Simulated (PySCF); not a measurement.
## Cost of response and excited-state runs on `InChI=1S/CH6SSi2/c2-1-4-3/h1H,4H2,3H3`

Numbering as in the mapped SMILES `[SiH3:1][SiH2:2][CH:3]=[S:4]`. Hydrogens are named by the atom that carries them.

PySCF with density fitting, on 1 thread of an AMD EPYC 9R45 96-Core, shared host. Command: `OMP_NUM_THREADS=1 python excited_run.py task.json out`

How long does each of these runs take, and how much memory?
- first hyperpolarisability, B3LYP/def2-SVPD; wavelengths [1907, 1340] nm; writes grids
- excited states, CAM-B3LYP/def2-SVP; Tamm-Dancoff; spin-orbit couplings; 8 states; 6 triplets; quadratic response for 4 states; writes grids
- excited states, CAM-B3LYP/def2-SVPD; two-photon moments; 6 states; quadratic response for 5 states; 0 triplets


| run | level | basis functions | wall time | peak memory (GiB) |
| --- | --- | --- | --- | --- |
| first hyperpolarisability | B3LYP/def2-SVPD | 143 | 5.8 s | 0.55 |
| excited states | CAM-B3LYP/def2-SVP | 98 | 5.7 s | 0.48 |
| excited states | CAM-B3LYP/def2-SVPD | 143 | 6.5 s | 0.58 |

Times from a shared host are rough.
